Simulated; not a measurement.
The numbers below are computed, except where a source is named.
Fl, configuration [Rn] 5f14 6d8 7s2 7p2 6f2 (a chosen configuration; the ground configuration is not known).

Code: a radial shooting solver on a logarithmic mesh with Libxc functionals. Model: Dirac Kohn-Sham, PBE, spin-unpolarised, spherical densities, finite nucleus; open shells fill j = l - 1/2 first; Fermi nuclear charge, rms radius 6.1 fm (estimated from 0.836 A^(1/3) + 0.57 fm).

Energy parts (eV):
part                       energy
total                 -1353621.62
kinetic                1973338.22
electron-nucleus      -3784611.23
Hartree                 477483.60
exchange-correlation    -19832.21

Orbitals (lengths in bohr, moments of r in powers of bohr):
orbital  occ.  eigenvalue (eV)       <r>
1s1/2       2        -200936.2  0.009488
2s1/2       2        -41200.83   0.03887
2p1/2       2        -40249.58   0.02992
2p3/2       4        -28236.40   0.04369
3s1/2       2        -11097.08    0.1034
3p1/2       2        -10608.92   0.09524
3p3/2       4        -7695.792    0.1198
3d3/2       4        -6909.282    0.1020
3d5/2       6        -6423.436    0.1085
4s1/2       2        -3209.707    0.2219
4p1/2       2        -2965.521    0.2170
4p3/2       4        -2130.832    0.2615
4d3/2       4        -1746.766    0.2527
4d5/2       6        -1614.715    0.2643
4f5/2       6        -1111.399    0.2434
4f7/2       8        -1072.323    0.2488
5s1/2       2        -859.6803    0.4379
5p1/2       2        -748.7263    0.4437
5p3/2       4        -506.8492    0.5302
5d3/2       4        -344.1397    0.5583
5d5/2       6        -310.3302    0.5836
6s1/2       2        -176.7171    0.8846
6p1/2       2        -135.4719    0.9372
5f5/2       6        -117.3206    0.6658
5f7/2       8        -109.9380    0.6815
6p3/2       4         -82.3219     1.157
6d3/2       4         -33.8766     1.434
6d5/2       4         -29.1667     1.526
7s1/2       2         -27.0349     2.037
7p1/2       2         -16.9975     2.357
7p3/2       0         -10.2994     3.039
6f5/2       2          -0.5768     10.04
6f7/2       0          -0.5719     10.11

The highest occupied level is 6f5/2 at -0.577 eV. The configuration is held as typed, so some empty levels lie below it. The electron density at the nucleus is 4.196e+07 e/bohr^3.

Time and hardware: the calculation behind this needed 0.27 s of wall time on one thread (processor not recorded).
